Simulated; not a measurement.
Species: the nickel ion Ni4+. Configuration: [Ar] 3d4 4d2 (not the ground configuration). All-electron calculation, Dirac Kohn-Sham, PBE, spin-unpolarised, spherical densities, finite nucleus; open shells fill j = l - 1/2 first; Fermi nuclear charge, rms radius 3.7757 fm. Program: a radial shooting solver on a logarithmic mesh with Libxc functionals.

Normalised radial functions P(r) = r R(r) (large component), r in bohr:

| r | 2p1/2 | 2p3/2 |
|---|---|---|
| 0.003472 | 0.0106 | 0.0077 |
| 0.003977 | 0.0134 | 0.0100 |
| 0.004557 | 0.0169 | 0.0130 |
| 0.005179 | 0.0211 | 0.0166 |
| 0.005934 | 0.0267 | 0.0215 |
| 0.006798 | 0.0338 | 0.0278 |
| 0.007726 | 0.0423 | 0.0354 |
| 0.008852 | 0.0536 | 0.0457 |
| 0.01014 | 0.0679 | 0.0589 |
| 0.01153 | 0.0847 | 0.0745 |
| 0.01321 | 0.1071 | 0.0954 |
| 0.01513 | 0.1352 | 0.1218 |
| 0.0172 | 0.1679 | 0.1527 |
| 0.0197 | 0.2106 | 0.1935 |
| 0.02257 | 0.2632 | 0.2438 |
| 0.02565 | 0.3232 | 0.3017 |
| 0.02939 | 0.4000 | 0.3759 |
| 0.03367 | 0.4917 | 0.4651 |
| 0.03827 | 0.5932 | 0.5642 |
| 0.04384 | 0.7180 | 0.6866 |
| 0.05023 | 0.8605 | 0.8270 |
| 0.05709 | 1.0100 | 0.9750 |
| 0.06541 | 1.1826 | 1.1466 |
| 0.07494 | 1.3649 | 1.3289 |
| 0.08517 | 1.5389 | 1.5039 |
| 0.09758 | 1.7172 | 1.6846 |
| 0.1118 | 1.8768 | 1.8481 |
| 0.1271 | 1.9974 | 1.9737 |
| 0.1456 | 2.0800 | 2.0629 |
| 0.1668 | 2.1027 | 2.0932 |
| 0.1895 | 2.0606 | 2.0585 |
| 0.2172 | 1.9448 | 1.9505 |
| 0.2488 | 1.7600 | 1.7724 |
| 0.2828 | 1.5348 | 1.5519 |
| 0.324 | 1.2607 | 1.2806 |
| 0.3712 | 0.9762 | 0.9965 |
| 0.4218 | 0.7227 | 0.7415 |
| 0.4833 | 0.4889 | 0.5046 |
| 0.5537 | 0.3044 | 0.3162 |
| 0.6293 | 0.1789 | 0.1871 |
| 0.721 | 0.0918 | 0.0968 |
| 0.826 | 0.0419 | 0.0445 |
| 0.9388 | 0.0177 | 0.0190 |
| 1.076 | 0.0061 | 0.0066 |
| 1.232 | 0.0018 | 0.0020 |
| 1.401 | 0.0005 | 0.0005 |
| 1.605 | 0.0001 | 0.0001 |
| 1.838 | 0.0000 | 0.0000 |
| 2.089 | 0.0000 | 0.0000 |
| 2.394 | 0.0000 | 0.0000 |
| 2.743 | 0.0000 | 0.0000 |
| 3.117 | 0.0000 | 0.0000 |
| 3.571 | 0.0000 | 0.0000 |
| 4.091 | 0.0000 | 0.0000 |
| 4.65 | 0.0000 | 0.0000 |
| 5.327 | 0.0000 | 0.0000 |
| 6.104 | 0.0000 | 0.0000 |
| 6.937 | 0.0000 | 0.0000 |
| 7.948 | 0.0000 | 0.0000 |

2p1/2: eigenvalue -953.15 eV, 0 radial nodes, <r> = 0.213 bohr, 90 % of the charge inside 0.349 bohr. 2p3/2: eigenvalue -935.69 eV, 0 radial nodes, <r> = 0.216 bohr, 90 % of the charge inside 0.354 bohr.

Run time: the run behind this took 0.08 s (wall time) on one thread (processor not recorded).
